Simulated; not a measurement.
C2H9NOSi (`C[Si](C)(N)O`). Charge 0, multiplicity 1.

```xyz
14

C    -1.0874   -0.6487    1.1606
Si    0.0481   -0.1853   -0.2441
C     1.2370    1.1677    0.2392
N    -0.9095    0.3805   -1.5464
O     0.9037   -1.5252   -0.7264
H    -1.6477    0.2192    1.5162
H    -1.8054   -1.4112    0.8460
H    -0.5269   -1.0566    2.0065
H     1.9033    0.8422    1.0430
H     0.7029    2.0560    0.5846
H     1.8643    1.4564   -0.6087
H    -0.4593    0.8085   -2.3401
H    -1.7016   -0.1645   -1.8490
H     1.4786   -1.9388   -0.0813
```

Task: What are the harmonic wavenumbers in cm⁻¹ at PBE0-D4/def2-TZVP (finite differences of forces, unscaled)? (An estimate is asked.)

Result: Computed: 83, 147, 160, 192, 232, 258, 261, 298, 306, 450, 637, 682, 717, 768, 770, 791, 810, 886, 896, 949, 1277, 1280, 1443, 1447, 1453, 1456, 1588, 3045, 3046, 3124, 3124, 3134, 3136, 3597, 3686, 3921.

Task: Is this a minimum?

Result: Yes, all 36 modes are real.

Task: Give the ideal-gas thermochemistry at 298.15 K and 1 bar (rigid rotor, harmonic oscillator; point group Cs, symmetry number 1).

Result: Zero-point energy 299.4 kJ/mol; H(298) − E = 325.2 kJ/mol; entropy 370.2 J/(mol·K), of which translation 165.1, rotation 110.9, vibration 94.2; G(298) − E = 214.9 kJ/mol. Modes under 100 cm⁻¹ are hindered rotations or soft bends, so the harmonic entropy is rough.

Task: And at 400, 500, 600, 800 and 1000 K?

Result: 
```csv
T (K),H − E (kJ/mol),S (J/mol/K),G − E (kJ/mol)
400,340.7,414.7,174.9
500,358.3,453.7,131.4
600,377.7,489.0,84.2
800,420.7,550.8,-19.9
1000,468.2,603.7,-135.5
```

Task: Rotational constants (cm⁻¹)?

Result: 0.1191, 0.1125, 0.1098.

Wall times of runs on this molecule (14 atoms): PBE0-D4/def2-TZVP relaxation, 17 s; PBE0-D4/def2-TZVP vibrational analysis, 90 s. They ran on 4 threads of AMD EPYC 9R45. The hosts were shared, and the program was a development build.
